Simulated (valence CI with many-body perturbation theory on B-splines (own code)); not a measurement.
Results of a calculation; reference values are marked as such.
## Sensitivity of CI+MBPT for Bh LXXVII

Level of theory: valence CI with perturbative core correlation (CI+MBPT): three valence electrons over a frozen Dirac-Fock core [Ar] 3d10, a basis of 6 s, 6 p, 5 d, 3 f, 1 g functions for each j, with the one-electron correlation potential Σ1 (screened to all orders), the two-electron term Σ2, the three-electron term Σ3, Breit, model QED; selected single and double excitations, second order for the rest, scaled by the run's own slope (own B-spline code, finite nucleus).

The last digits are not significant, and no measured levels were compared; by estimate large intervals hold to a few tenths of a per cent, small ones and those within an open d or f shell to about a per cent.

The reference run has the lowest level (4s^2 4p1/2) J=1/2 and an ionisation energy of 6759.52 eV. Its largest variational space holds 2788 state functions.

Levels are named by their leading jj configuration (3d3/2^4 stands for four electrons in 3d with j = 3/2), which in mixed levels can hold well under half, so a name can repeat and another be missing. Letters in brackets count levels of one name in rising energy.

Changed runs:
A. natural orbitals for correlation on → off; box radius (bohr) 1.4884 → 1.55
B. shift of the energy in Σ1 (hartree) 0 → -104.017; box radius (bohr) 1.4884 → 1.55
C. natural orbitals for correlation on → off
D. Davidson iteration limit 60 → 3 (bad on purpose)

Excitation energies of the reference run in cm⁻¹, and shifts in cm⁻¹:

| Level | Reference | A | B | C | D |
| --- | --- | --- | --- | --- | --- |
| (4s 4p1/2^2) J=1/2 | 1580800 | -259 | +586 | -259 | 0 |
| (4s^2 4p3/2) J=3/2 | 5940740 | -569 | -1113 | -565 | 0 |
| (4s 4p1/2 4p3/2) J=3/2 [a] | 7320090 | -1192 | -522 | -1187 | 0 |
| (4s 4p1/2 4p3/2) J=5/2 | 7442890 | -1001 | -528 | -996 | 0 |
| (4s 4p1/2 4p3/2) J=3/2 [b] | 7593580 | -806 | -527 | -802 | 0 |
| (4s 4p1/2 4p3/2) J=1/2 | 7618160 | -785 | -536 | -783 | 0 |
| (4s^2 4d3/2) J=3/2 | 8265010 | -387 | -473 | -379 | 0 |
| (4p1/2^2 4p3/2) J=3/2 | 9165950 | -1208 | +51 | -1204 | 0 |
| (4s^2 4d5/2) J=5/2 | 9352450 | -574 | -1081 | -564 | 0 |
| (4s 4p1/2 4d3/2) J=3/2 [a] | 9524460 | -1341 | +131 | -1332 | 0 |
| (4s 4p1/2 4d3/2) J=5/2 | 9644260 | -1088 | +126 | -1078 | 0 |
| (4s 4p1/2 4d3/2) J=1/2 | 9821480 | -714 | +117 | -705 | 0 |
| Ionisation energy (eV) | 6759.52 | -0.24 | -0.77 | -0.24 | 0 |

Run D: The Davidson iterations stopped at their limit.

Time and hardware: 4 timed runs behind this needed 21 to 22 s of wall time each, on one thread of Arm Neoverse V2. The hosts were shared with other jobs, which can slow a run.
